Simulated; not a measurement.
Program: an electronic-structure code.

input.yaml

```yaml
accuracy: low
crystal:
  lattice:
    - [0.0, 5.66, 5.66]
    - [5.66, 0.0, 5.66]
    - [5.66, 5.66, 0.0]
  atoms:
    - { symbol: Ge, position: [0.07634299, 0.00031997, 0.00370194] }
    - { symbol: Ge, position: [0.27779547, 0.23697288, 0.01689042] }
    - { symbol: Ge, position: [0.10041847, -0.03580405, 0.35461102] }
    - { symbol: Ge, position: [-0.09655826, 0.15227924, 0.7140399] }
    - { symbol: Ge, position: [-0.09228606, 0.52922204, 0.11026973] }
    - { symbol: Ge, position: [0.11056214, 0.59415164, 0.19679238] }
    - { symbol: Ge, position: [-0.0429065, 0.59051455, 0.53854926] }
    - { symbol: Ge, position: [0.12894482, 0.64326959, 0.69786155] }
    - { symbol: Ge, position: [0.73045934, -0.13456871, -0.16085135] }
    - { symbol: Ge, position: [0.66270216, 0.05611046, 0.09766036] }
    - { symbol: Ge, position: [0.35524649, 0.00110765, 0.44931296] }
    - { symbol: Ge, position: [0.70164866, 0.15569185, 0.35493386] }
    - { symbol: Ge, position: [0.45353874, 0.49890911, 0.10288247] }
    - { symbol: Ge, position: [0.49973204, 0.71888913, 0.27023707] }
    - { symbol: Ge, position: [0.54216931, 0.37809459, 0.61798295] }
    - { symbol: Ge, position: [0.55608206, 0.660504, 0.7106969] }
    - { symbol: Ga, position: [0.30943079, 0.20163596, 0.66916621] }
basis:
  ecutwfc: 420.0
kpoints:
  mp_grid: { grid: [2, 2, 2] }
hamiltonian:
  xc: pbe
  dispersion: d3bj
  pseudopotentials: { kind: paw, paw: { folder: soft_1 } }
scf:
  occupations: { method: fermi_dirac, width: 0.15 }
  lower_state_search: "off"
  max_iter: 3
md:
  timestep: 3
  n_steps: 25
  ensemble: nvt_nose_hoover
  temperature: 840.0
  initial_velocities: maxwell_boltzmann
  seed: 870827
  nose_hoover: { tau: 100.0, chain_length: 3 }
```

Command:

```bash
$ dft run input.yaml --threads 2 --pin off --max-ram 5120MiB --backend cpu --events-out ev --progress --plain --runs-dir out
```

**Question.** Does this input run?

**Answer.** No converged result was reached.

```
[...]
Error: did not converge after 3 iterations: onsite_residual = 6.74e-2 (threshold 1.70e-8), under the density mixer `msr1`, which `scf.mixing.algorithm: auto` chose by the deck's other keys (type `scf.mixing.algorithm: msr1` to keep it); raise `scf.max_iter`, which need not help a stalled SCF, or adjust the mixing (`scf.mixing`) or, under a smearing, its width (`scf.occupations.width`, in either direction: another width is another result); this run sums exchange and correlation on more points …
```

Run time: the run behind this (17 atoms in its input, 3 SCF iterations) lasted 7.5 s of wall time on 2 threads of AMD EPYC 7R32 (Zen 2), with a peak memory of 1.1 GiB. The host was shared, and the program was a development build.
